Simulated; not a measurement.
Species: C$_{8}$H$_{6}$F$_{2}$SSi, SMILES `F[Si]1(F)C=CC=C1c1cccs1` (Si–C–C–S torsion 180°) (charge 0, multiplicity 1).

Question: Give a relaxed geometry from PBE0-D3(BJ)/def2-SVP.

Answer: Several could match; the one computed here: the end point of this relaxation, one of several conformers (outside a Z-matrix the atoms follow the SMILES, hydrogens last).
Cartesian coordinates (Å) in one orientation:
```xyz
18

F     -1.510     1.802     1.759
Si    -1.742     0.376     1.035
F     -1.767    -0.688     2.251
C     -3.174     0.295    -0.124
C     -2.627     0.001    -1.324
C     -1.159    -0.168    -1.411
C     -0.448    -0.014    -0.264
C      0.972    -0.123    -0.074
C      1.670     0.041     1.111
C      3.068    -0.133     0.967
C      3.427    -0.428    -0.324
S      2.071    -0.496    -1.370
H     -4.245     0.435     0.024
H     -3.223    -0.118    -2.235
H     -0.701    -0.407    -2.377
H      1.176     0.280     2.054
H      3.784    -0.044     1.784
H      4.427    -0.610    -0.716
```
